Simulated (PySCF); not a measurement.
An unknown is described by computed data only.

Formula: C3H5BF3N.

- Valence photoelectron: vertical ionisation energy: 10.27 eV [ΔSCF PBE0/def2-SVPD]
- 1H NMR: chemical shifts (computed TMS as zero) by class: 3.06 (2 H), 2.25 (3 H) ppm [GIAO PBE0/pcSseg-1]
- 13C NMR: chemical shifts (computed TMS as zero) by class: 126.4 (1 C), 108.5 (1 C), 26.7 (1 C) ppm [GIAO PBE0/pcSseg-1]
- Rotational structure: rotational constants A, B, C: 4.839, 0.977, 0.961 GHz [PBE0-D3(BJ)/def2-SVP]
- Polarisability: 69.7 au [PBE0/def2-SVPD]
- UV, strongest line: among the 10 lowest singlet transitions: S4 at 6.60 eV (188 nm, f = 0.620) [TDDFT PBE0/def2-SVPD]
- XPS: B1s 194.2, C1s 293.4, C1s 294.0, C1s 299.5, N1s 407.4, F1s 695.1 (×3) eV [ΔSCF SCAN, pcX-2 on the ionised atom, pcseg-1 elsewhere, spin-free X2C]
- UV, first state: lowest singlet excitation: 5.30 eV (234 nm, f = 0.001) [TDDFT PBE0/def2-SVPD]
- Dipole: 6.02 D [PBE0/def2-SVPD]
- Couplings: largest of the computed one-bond spin–spin couplings (means over like bonds): 19F–13C -348.4 (×3), 13C–1H +144.9 (×2), 11B–1H +115.7 (×3), 13C–13C +82.2, 13C–13C +68.3, 15N–13C -55.2, 15N–11B -8.8 Hz [B3LYP/pcJ-1, spin–dipole term left out for some pairs]

The electronic properties come from PySCF, for the isolated species, density fitting. Levels stand in brackets. Geometry: PBE0-D3(BJ)/def2-SVP; no solvent, vibrations or thermal averaging. NMR classes are plain means over equivalent atoms (diastereotopic ones count apart unless rotation or inversion swaps them), as if these changed places fast.

**Question.** Give a SMILES that accounts for the data.

**Answer.** Numbering: `[BH3-:1][N+:2]#[C:3][CH2:4][C:5]([F:6])([F:7])[F:8]`. 3 carbons fall into 3 classes; from least to most shielded: CF3 carbon [C5] (126.4 ppm), triply bonded carbon [C3] (108.5 ppm), chain CH2 carbon [C4] (26.7 ppm). Hydrogen classes from least to most shielded: 2 H on a chain CH2 carbon, C4 (3.06 ppm), 3 H on a four-coordinate boron, B1 (2.25 ppm). The couplings run between: -348.4 Hz, fluorine of a CF3 group [F6] and CF3 carbon [C5] (with 2 like pairs); +144.9 Hz, chain CH2 carbon [C4] and its hydrogen (with 1 like pair); +115.7 Hz, four-coordinate boron [B1] and its hydrogen (with 2 like pairs); +82.2 Hz, triply bonded carbon [C3] and chain CH2 carbon [C4]; +68.3 Hz, chain CH2 carbon [C4] and CF3 carbon [C5]; -55.2 Hz, nitrogen bonded to B and C [N2] and triply bonded carbon [C3]; -8.8 Hz, nitrogen bonded to B and C [N2] and four-coordinate boron [B1]. The core levels belong to: B1s 194.2 eV, four-coordinate boron [B1]; C1s 293.4 eV, triply bonded carbon [C3]; C1s 294.0 eV, chain CH2 carbon [C4]; C1s 299.5 eV, CF3 carbon [C5]; N1s 407.4 eV, nitrogen bonded to B and C [N2]; F1s 695.1 eV, fluorine of a CF3 group [F6/F7/F8]. One atom of each topological class was ionised and stands for its class. The hole state at 407.4 eV has ⟨S²⟩ = 0.84 against 0.75, so that value is less sure. The hole state at 293.4 eV has ⟨S²⟩ = 0.84 against 0.75, so that value is less sure. The optimised geometry has point group Cs and is an asymmetric top. Structure: `[BH3-][N+]#CCC(F)(F)F`. The assignments are read from this structure; whether some other isomer fits the data as well wasn't checked.

The values belong to the conformer `[BH3-:1][N+:2]#[C:3][CH2:4][C:5]([F:6])([F:7])[F:8]`: C3–C4–C5–F6 179°.

Cost: 5 timed runs behind this (inputs of 13 atoms) took 25 s to 3.1 min of wall time each (median 1.7 min), on one thread of Arm Neoverse N1. Of these: PBE0/pcSseg-1 NMR shielding, 25 s; PBE0-D3(BJ)/def2-SVP geometry optimisation, 1.7 min; B3LYP/pcJ-1 indirect spin-spin coupling, 1.9 min; TDDFT PBE0/def2-SVPD, 3.1 min. The times give a sense of scale, and aren't a controlled comparison. The hosts were shared with other jobs.
